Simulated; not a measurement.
Coupled-cluster diagnostics for Cu(NCMe)(N(SiH3)2) (C2H9CuN2Si2).

Geometry of the singlet (r2SCAN-D4/def2-SVP):

```xyz
16

Cu   -0.005    0.005   -0.039
N    -0.174    0.095   -1.830
C    -0.282    0.151   -2.988
C    -0.416    0.222   -4.426
H     0.497    0.643   -4.875
H    -1.271    0.861   -4.696
H    -0.583   -0.785   -4.840
N     0.169   -0.087    1.778
Si   -0.402    1.259    2.691
Si    0.884   -1.516    2.424
H    -1.503    0.909    3.654
H    -0.953    2.310    1.770
H     0.668    1.924    3.513
H     2.136   -1.255    3.216
H     1.265   -2.450    1.311
H    -0.030   -2.286    3.338
```

Correlated methods freeze 23 core orbitals.

Estimate the CCSD(T) correlation energy, the shares of MP2 and (T), T1 and the reference's ⟨S²⟩ for: charge 0, singlet, own geometry in def2-SVP; and the rough time on 4 threads of Arm Neoverse V2 on a shared host.


```tsv
state	basis	correlation (eV)	MP2 share (%)	(T) share (%)	T1	⟨S²⟩ (pure)	wall time	remarks
charge 0, singlet, own geometry	def2-SVP	-32.814	94.6	3.8	0.021	0.00 (0.00)	64 s	test for broken spin undecided
```
Customary marks for T1 are 0.02 (closed shells), 0.045 (open shells) and about 0.05 (3d metals). T1 exceeds 0.02 in 1 of 1 rows and 0.045 in 0; the higher it lies, the less the single-reference result can be trusted.
